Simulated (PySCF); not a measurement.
Cost against size for one kind of job: GIAO PBE0/pcSseg-1 NMR shielding, non-relativistic, gas phase (PySCF 2.14.0, density-fitted response routines); work: shieldings, charges and field gradients. Hardware: an Arm Neoverse N1 with one thread (shared host). Times come from a shared host and carry two figures at best. Peak memory is the resident size of the whole Python process, interpreter and libraries included.

```tsv
species (SMILES)	atoms	electrons	basis functions	SCF cycles	wall time	peak memory
C=C(Cl)[C@@H](C)[SiH3]	15	64	161	14	40 s	0.74 GiB
FC(F)(F)[SiH2][SiH2][SiH3]	14	82	175	12	40 s	0.80 GiB
FC(F)(F)[SiH]([SiH3])[SiH3]	14	82	175	12	41 s	0.87 GiB
C=C(C)[Si@H](F)[GeH2][CH3]	18	90	205	12	72 s	0.86 GiB
CCOB(Cl)OB(C)C	20	78	215	14	69 s	1.0 GiB
C=C/C=C/N([SiH3])[SiH2]P	20	86	217	14	80 s	0.90 GiB
C#CCN[SiH2]P[SiH2]C	20	86	217	14	76 s	0.97 GiB
C=C/C=C\N([SiH3])[SiH2]P	20	86	217	14	?	?
ClC[C@H](C(Cl)Cl)[Si](Cl)(Cl)Cl	14	138	239	14	1.9 min	1.1 GiB
CC(C)CO[SiH2][SiH2]Br	21	108	239	12	1.9 min	1.1 GiB
C=CC(C)(C)BPBBr	21	102	244	12	1.9 min	1.1 GiB
CC[C@@H](CN)[Si@H](N)NC	26	82	245	12	1.9 min	1.1 GiB
```

Q: Estimate the withheld figures.

A: `C=C/C=C\N([SiH3])[SiH2]P`: 83 s, 1.1 GiB.
